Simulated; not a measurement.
Computed with an electronic-structure code on PBE0-D4/def2-TZVP structures; ΔE is electronic, products minus reactants. CCSD(T)/CBS is the MP2 limit (def2-TZVPP, def2-QZVPP) plus CCSD(T) − MP2 in def2-TZVPP, frozen cores. This one scheme is used for every species. DFT in def2-TZVPP. For Ge outer-core shells are correlated without core-valence functions, which leaves a few kJ/mol of doubt a bond. Scalar relativity is left out up to krypton. One conformer a species, not always the lowest.

Consider the substitution at a C–B bond: `CB1CN1` + `[OH][GeH]([OH])[Cl]` → `C[O][GeH]([OH])[Cl]` + `B1CN1`.

`CB1CN1`:

```xyz
10

C    -0.867   -0.311    1.309
B     0.026    0.002    0.084
C     0.285    0.172   -1.450
N     1.251    0.347   -0.358
H    -1.723    0.371    1.336
H    -1.286   -1.318    1.222
H    -0.335   -0.238    2.259
H     0.438   -0.687   -2.104
H    -0.013    1.073   -1.987
H     2.223    0.588   -0.311
```

`[OH][GeH]([OH])[Cl]`:

Z-matrix (Å, degrees):
```
Ge
O 1 1.752
Cl 1 2.153 2 111.1
O 1 1.762 2 107.9 3 -115.9
H 1 1.523 2 107.5 3 120.2
H 2 0.961 1 112.7 3 72.2
H 4 0.961 1 112.5 2 135.0
```

`C[O][GeH]([OH])[Cl]`:

Z-matrix (Å, degrees):
```
C
O 1 1.413
H 1 1.095 2 111.8
H 1 1.097 2 111.9 3 -122.2
H 1 1.091 2 107.5 3 119.1
Ge 2 1.758 1 121.0 3 58.0
Cl 6 2.153 2 107.2 1 -52.2
O 6 1.750 2 106.3 1 -170.6
H 6 1.526 2 114.8 1 69.1
H 8 0.961 6 112.6 2 47.6
```

`B1CN1`:

Z-matrix (Å, degrees):
```
C
N 1 1.467
B 1 1.562 2 52.5
H 1 1.090 2 116.6 3 110.6
H 1 1.090 2 116.6 3 -110.6
H 2 1.002 1 135.2 3 180.0
H 3 1.183 1 155.2 2 -180.0
```

```csv
level,ΔE (kJ/mol)
PBE-D4,106.7
revPBE,107.8
CAM-B3LYP,102.8
MP2/def2-TZVPP,109.5
```

**Question.** What does CCSD(T)/CBS give? (Estimate.)

**Answer.** The calculation gave: +105.6 kJ/mol. The listed levels differ from it by 1.1, 2.2, -2.8, 3.9 kJ/mol.

Largest T1 diagnostic among the species: 0.013.

Leaving LDA and LC-ωPBE aside and taking each functional with its dispersion term where it has one, the values, not all of them listed here, spread over 12.2 kJ/mol, from BLYP-D4 to B97M-V. In def2-TZVPP, CCSD(T) changes the Hartree–Fock value by +6.3 kJ/mol (the triples alone add −0.3 kJ/mol) and MP2 changes it by +12.1 kJ/mol.

CCSD(T)/CBS has its own doubt, a few kJ/mol and more with outer-core shells, so smaller differences from it don't rank the levels.

Wall-clock times of runs on species here (7 to 10 atoms): BLYP-D4/def2-TZVPP single point (4 runs), 0.9 to 2.5 s each on 2 to 4 threads; PBE-D4/def2-TZVPP single point (4 runs), 1 to 3 s each on 2 to 4 threads; B97M-V/def2-TZVPP single point (4 runs), 2.5 to 11 s each on 2 to 4 threads; MP2/def2-QZVPP single point (2 runs), 26 to 30 s each on 2 to 4 threads; CCSD(T)/def2-TZVPP single point (4 runs), 2.6 s to 3.6 min each on 2 to 4 threads, plus one NVIDIA H100 GPU for one of the runs; CCSD(T)/def2-QZVPP single point (2 runs), 8 s to 8.6 min each on 2 threads, plus one NVIDIA H100 GPU for one of the runs. They ran on various AMD EPYC, Arm Neoverse and Intel Xeon processors. The hosts and some GPUs were shared, and the program was a development build.
